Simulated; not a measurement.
# Abstraction of H: C2H8AlN + C2H6N → C2H7AlN + C2H7N

Gas-phase species: C2H8AlN `C[N](C)[AlH2]`, singlet; C2H6N `C[N]C`, doublet; C2H7AlN `C[N](C)[AlH]`, doublet; C2H7N `CNC`, singlet. A radical takes H: the energy is the difference in strength between the Al–H bond broken and the N–H bond made.

Shapes, held fixed at every level: PBE0-D4/def2-TZVP. Flexible molecules stand in one conformer, not always the lowest. Programs: an electronic-structure code. The zero-point and thermal change to 298 K, harmonic and unscaled (PBE0-D4/def2-TZVP), is +18.2 kJ/mol.

| level | kind | ΔH(298 K) (kJ/mol) | core time (sum over the molecules) |
| --- | --- | --- | --- |
| MP2/def2-TZVPP | perturbation theory | -56.0 | – |
| HF/def2-TZVPP | Hartree–Fock | +5.6 | – |
| PBE-D4/def2-TZVPP | GGA | -38.8 | 35 s |
| B3LYP-D4/def2-TZVPP | global hybrid | -24.0 | 53 s |
| BHLYP-D4/def2-TZVPP | global hybrid | -15.4 | 44 s |
| r2SCAN0-D4/def2-TZVPP | global hybrid | -23.9 | 65 s |
| wB97X-V/def2-TZVPP | range-separated hybrid | -19.8 | 98 s |

wB97X-V/def2-TZVPP gives ΔH(298 K) = -19.8 kJ/mol; the levels span -56.0 to +5.6. They disagree on the sign: 1 of 7 are positive. The median of the levels is -23.9. No measured value is set beside it here. Open shells run unrestricted. Core time is wall time times threads, on shared x86 and Arm servers, and rough.

Run times: 28 timed runs behind this (inputs of 9 to 12 atoms) took 1.7 s to 5.2 min of wall time each (median 5.8 s), on 2 to 4 threads of Arm Neoverse V1 (where recorded), plus one NVIDIA H100 GPU for one of the runs. Some hosts and some GPUs were shared, and the program was a development build.
